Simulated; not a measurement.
Total energies of WO2(CH3)2 (C₂H₆O₂W) from the program at PBE-D4/def2-TZVP, gas phase (1 Eh = 27.2114 eV = 2625.5 kJ/mol). The reference geometry is relaxed at PBE0-D4/def2-SVP.

Cartesian coordinates in Å:
```
W -0.160 0.574 -0.513
O -1.607 0.718 -1.399
O 0.889 1.856 -0.906
C 0.773 -1.238 -1.049
H 0.994 -1.291 -2.128
H 0.111 -2.084 -0.794
H 1.726 -1.343 -0.500
C -0.621 0.691 1.539
H 0.306 0.588 2.132
H -1.320 -0.120 1.811
H -1.091 1.651 1.807
```

```
           state                     geometry  energy (Eh)
charge 0 singlet                    reference   -297.37999
charge 1 doublet                    reference   -297.00556
charge 1 doublet  relaxed at PBE0-D4/def2-SVP   -297.01237
```

In the def2 sets W takes a core potential; there is no spin–orbit coupling.

Work out the vertical ionisation energy to the doublet.

E(charge 1 doublet) − E(charge 0 singlet) = -297.00556 − (-297.37999) = 0.37443 Eh = 10.19 eV. For comparison, −ε of the highest occupied level is 7.24 eV at this level, 2.95 eV less.

How much does the charge 1 doublet relax, and what is the adiabatic ionisation energy?

Relaxation: -297.00556 − (-297.01237) = 0.00681 Eh = 0.19 eV. Adiabatic ionisation energy: 0.36762 Eh = 10.00 eV, without zero-point energy. 

At PBE-D4/def2-TZVP the gap within one spin of the charge 1 doublet nearly closes, so an electron or hole may be smeared out by delocalisation error.

Timing: 3 timed runs behind this (PBE-D4/def2-TZVP single point; inputs of 11 atoms) needed 1 to 4 s of wall time each, on 4 threads of Intel Xeon 6975P-C. Launch command: `dft run in.yaml --threads 4 --pin off --events-out ev --progress --plain --max-ram 3916MiB`. The hosts were shared, and the program was a development build.
